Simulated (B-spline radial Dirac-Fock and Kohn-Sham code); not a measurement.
# Elastic scattering of 139 eV positrons by neutral californium

Level of theory: relativistic (Dirac) partial waves in the static field of the Dirac-Fock atom, without polarisation or absorption potentials; a B-spline atomic structure program. Below a few hundred eV the neglected polarisation potential matters, most of all at small angles.

Input file task.json (cfg lists n, l and occupation; rrms is the nuclear radius in fm):

```json
{"items": [{
  "Z": 98,
  "q": 0,
  "cfg": [[1, 0, 2], [2, 0, 2], [2, 1, 6], [3, 0, 2], [3, 1, 6], [3, 2, 10], [4, 0, 2], [4, 1, 6], [4, 2, 10], [4, 3, 14], [5, 0, 2], [5, 1, 6], [5, 2, 10], [5, 3, 10], [6, 0, 2], [6, 1, 6], [7, 0, 2]],
  "A": 251,
  "rrms": 5.8435,
  "do": "elastic",
  "energies": [[139.0, 1]],
  "theta": [5, 10, 15, 20, 25, 30, 35, 40, 45, 50, 55, 60, 65, 70, 75, 80, 85, 90, 95, 100, 105, 110, 115, 120, 125, 130, 135, 140, 145, 150, 155, 160, 165, 170, 175]
}]}
```

Command: `python xray2_run.py task.json out`

```
θ (°)  dσ/dΩ (Å²/sr)
    5           32.2
   10           16.4
   15           7.11
   20           3.31
   25           1.78
   30           1.08
   35          0.712
   40          0.506
   45          0.382
   50          0.302
   55          0.246
   60          0.204
   65          0.173
   70          0.148
   75          0.129
   80          0.113
   85          0.100
   90         0.0900
   95         0.0815
  100         0.0744
  105         0.0684
  110         0.0634
  115         0.0591
  120         0.0555
  125         0.0524
  130         0.0497
  135         0.0475
  140         0.0456
  145         0.0440
  150         0.0426
  155         0.0415
  160         0.0407
  165         0.0400
  170         0.0395
  175         0.0393
```

The total elastic cross section is 7.24 Å², the first transport cross section 1.25 Å² and the second, weighted with (3/2) sin²θ, 2.10 Å². The mean deflection is ⟨1 − cos θ⟩ = 0.172, and 5.1 % of the collisions scatter beyond 90°.

Phase shifts modulo π (rad) for κ = −1 to −5: -0.401, 0.765, -1.564, -1.027, -0.684.

Values without a named source are computed, but for edge energies of neutral atoms, which are taken from tables.
